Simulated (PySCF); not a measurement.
A survey of ²⁹Si NMR shifts

Computed data (PySCF 2.14.0 with density-fitted response routines): GIAO PBE0/pcSseg-1 shieldings, GFN2-xTB structure. No solvent, one computed conformer, averaged over atoms made equivalent by symmetry, fast rotation or ring inversion, relativity neglected.

Shieldings were converted by a linear fit to measured shifts: ²⁹Si (scatter 8.9 ppm rms, 25.8 ppm with the 6 outliers that the fit left out vs TMS, solution or neat liquid). Occasional misses reach two or three times the rms, and more in compound classes unlike the fitted ones.

Problem. Give the ²⁹Si shifts of `C[C@H]1OC([SiH3])=C1[SiH2]F`, `COC1=C(C)[Si@@H](F)[SiH2]1`, `CN[Si@@H]1O[SiH2]O[Si@H](C)O1`, `CC(C(=O)F)=C([SiH3])[SiH3]`, `CN[Si@@H]1O[SiH2]O[Si@@H](C)O1`, `N[SiH]1OC[SiH2]O[SiH2]CO1`, `[SiH3]N[C@@H]1C=C(Cl)C1`, `O=C[SiH2]C/C([SiH3])=C\F`, `FC(F)[C@@H]1C[SiH2][SiH2][C@@H](F)[SiH2]1`, `CC(=O)N[SiH2]O[SiH2]O[SiH3]`.

Solution. 
```
                                                                   compound                                                    environment  δ (ppm)
                    [CH3:1][C@H:2]1[O:3][C:4]([SiH3:5])=[C:6]1[SiH2:7][F:8]                               Si7: silicon bonded to C, F, 2 H    -19.6
                    [CH3:1][C@H:2]1[O:3][C:4]([SiH3:5])=[C:6]1[SiH2:7][F:8]                                  Si5: silicon bonded to C, 3 H    -80.2
                 [CH3:1][O:2][C:3]1=[C:4]([CH3:5])[Si@@H:6]([F:7])[SiH2:8]1       Si6: silicon bonded to C, F, Si, H, in a 4-membered ring     -5.1
                 [CH3:1][O:2][C:3]1=[C:4]([CH3:5])[Si@@H:6]([F:7])[SiH2:8]1        Si8: silicon bonded to C, Si, 2 H, in a 4-membered ring    -55.8
           [CH3:1][NH:2][Si@@H:3]1[O:4][SiH2:5][O:6][Si@H:7]([CH3:8])[O:9]1         Si7: silicon bonded to C, 2 O, H, in a 6-membered ring    -27.3
           [CH3:1][NH:2][Si@@H:3]1[O:4][SiH2:5][O:6][Si@H:7]([CH3:8])[O:9]1          Si5: silicon bonded to 2 O, 2 H, in a 6-membered ring    -39.4
           [CH3:1][NH:2][Si@@H:3]1[O:4][SiH2:5][O:6][Si@H:7]([CH3:8])[O:9]1         Si3: silicon bonded to N, 2 O, H, in a 6-membered ring    -52.0
                   [CH3:1][C:2]([C:3](=[O:4])[F:5])=[C:6]([SiH3:7])[SiH3:8]                                  Si7: silicon bonded to C, 3 H    -66.6
                   [CH3:1][C:2]([C:3](=[O:4])[F:5])=[C:6]([SiH3:7])[SiH3:8]                                  Si8: silicon bonded to C, 3 H    -68.6
          [CH3:1][NH:2][Si@@H:3]1[O:4][SiH2:5][O:6][Si@@H:7]([CH3:8])[O:9]1         Si7: silicon bonded to C, 2 O, H, in a 6-membered ring    -27.5
          [CH3:1][NH:2][Si@@H:3]1[O:4][SiH2:5][O:6][Si@@H:7]([CH3:8])[O:9]1          Si5: silicon bonded to 2 O, 2 H, in a 6-membered ring    -39.3
          [CH3:1][NH:2][Si@@H:3]1[O:4][SiH2:5][O:6][Si@@H:7]([CH3:8])[O:9]1         Si3: silicon bonded to N, 2 O, H, in a 6-membered ring    -52.4
              [NH2:1][SiH:2]1[O:3][CH2:4][SiH2:5][O:6][SiH2:7][CH2:8][O:9]1  Si5/7: silicon bonded to C, O, 2 H, in a 8-membered ring (×2)    -30.1
              [NH2:1][SiH:2]1[O:3][CH2:4][SiH2:5][O:6][SiH2:7][CH2:8][O:9]1         Si2: silicon bonded to N, 2 O, H, in a 8-membered ring    -42.1
                                                    [SiH3]N[C@@H]1C=C(Cl)C1                                       silicon bonded to N, 3 H    -55.1
                   [O:1]=[CH:2][SiH2:3][CH2:4]/[C:5]([SiH3:6])=[CH:7]\[F:8]                                Si3: silicon bonded to 2 C, 2 H    -51.0
                   [O:1]=[CH:2][SiH2:3][CH2:4]/[C:5]([SiH3:6])=[CH:7]\[F:8]                                  Si6: silicon bonded to C, 3 H    -64.0
[F:1][CH:2]([F:3])[C@@H:4]1[CH2:5][SiH2:6][SiH2:7][C@@H:8]([F:9])[SiH2:10]1         Si10: silicon bonded to 2 C, 2 H, in a 6-membered ring    -44.6
[F:1][CH:2]([F:3])[C@@H:4]1[CH2:5][SiH2:6][SiH2:7][C@@H:8]([F:9])[SiH2:10]1        Si7: silicon bonded to C, Si, 2 H, in a 6-membered ring    -67.8
[F:1][CH:2]([F:3])[C@@H:4]1[CH2:5][SiH2:6][SiH2:7][C@@H:8]([F:9])[SiH2:10]1        Si6: silicon bonded to C, Si, 2 H, in a 6-membered ring    -70.9
               [CH3:1][C:2](=[O:3])[NH:4][SiH2:5][O:6][SiH2:7][O:8][SiH3:9]                               Si5: silicon bonded to N, O, 2 H    -41.7
               [CH3:1][C:2](=[O:3])[NH:4][SiH2:5][O:6][SiH2:7][O:8][SiH3:9]                                  Si9: silicon bonded to O, 3 H    -41.8
               [CH3:1][C:2](=[O:3])[NH:4][SiH2:5][O:6][SiH2:7][O:8][SiH3:9]                                Si7: silicon bonded to 2 O, 2 H    -43.3
```

Timing: 10 timed runs behind this (PBE0/pcSseg-1 NMR shielding; inputs of 15 to 21 atoms) needed 39 to 99 s of wall time each (median 77 s), on one thread of various Arm Neoverse and Intel Xeon processors. The hosts were shared with other jobs, which can slow a run.
